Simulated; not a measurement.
Reaction (formal exchange of groups at a C–N bond): `CNBO` + `C[SiH](O)O[SiH](O)O` → `C[SiH](O)O[Si](C)(O)O` + `NBO`

Isolated molecules relaxed with PBE0-D4/def2-TZVP; ΔE leaves out vibrations. CBS: MP2 limit from def2 TZ/QZ plus the TZ coupled-cluster correction, frozen cores. This one scheme is used for every species. Functionals use def2-TZVPP. B3LYP here is the variant with VWN-RPA as its local correlation; programs differ in this. One conformer a species, not always the lowest.

```
             level  ΔE (kJ/mol)  difference from CCSD(T)/CBS
            PBE-D4        -78.1                          1.9
          B3LYP-D4        -78.2                          1.8
           ωB97M-V        -81.2                         -1.2
            r2SCAN        -81.0                         -1.0
              PBE0        -77.1                          2.9
CCSD(T)/def2-TZVPP        -77.7                          2.3
    MP2/def2-QZVPP        -82.1                         -2.1
SCS-MP2/def2-QZVPP        -77.1                          2.9
      HF/CBS(def2)        -72.9                          7.1
    CCSD/CBS(def2)        -79.8                          0.2
       CCSD(T)/CBS        -80.0                            0
```

Largest T1 diagnostic among the species: 0.012.

The D4 term adds −4.2 kJ/mol with B3LYP and −2.9 kJ/mol with PBE0; it sums over pairs of atoms, weighted by their polarisabilities, and B3LYP, whose exchange is more repulsive, gets the larger term. In def2-TZVPP, CCSD(T) changes the Hartree–Fock value by −4.7 kJ/mol (the triples alone add −0.2 kJ/mol) and MP2 changes it by −7.8 kJ/mol.

CCSD(T)/CBS has its own doubt, a few kJ/mol and more with outer-core shells, so smaller differences from it don't rank the levels.

Wall times of runs on species here (7 to 18 atoms): PBE-D4/def2-TZVPP single point (4 runs), 1.1 to 3.3 s each on 2 to 3 threads, plus one NVIDIA H100 GPU for 2 of the runs; PBE0-D4/def2-TZVP vibrational analysis (2 runs), 44 to 62 s each on 2 threads. They ran on AMD EPYC 7R13 or AMD EPYC 9B45 (where recorded). Some hosts and some GPUs were shared, and the program was a development build.
